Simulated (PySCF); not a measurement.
## Removing the step error of a finite difference

System: C2H8BNO2 (SMILES CNB(O)OC), singlet, geometry from GFN2-xTB. Level: B3LYP/6-31G, polarisability (PySCF). Sums are taken with unrounded values, so a last digit can differ.

Second differences of the energy in a field along z gave a polarisability along z of 39.239 bohr³ at step 0.02 and 39.573 bohr³ at step 0.05 (atomic units).

**Question.** Extrapolate to zero step.

**Answer.** The leading error of a symmetric difference goes as h², so A(h) = A0 + c h². Then c = (39.573 - (39.239))/(0.05² - 0.02²) = 159 (atomic units) and A0 = 39.239 - c × 0.02² = 39.176 bohr³. The analytic value from the same program and level is 39.179 bohr³: the smaller step missed it by 0.061, the extrapolation by -0.003.
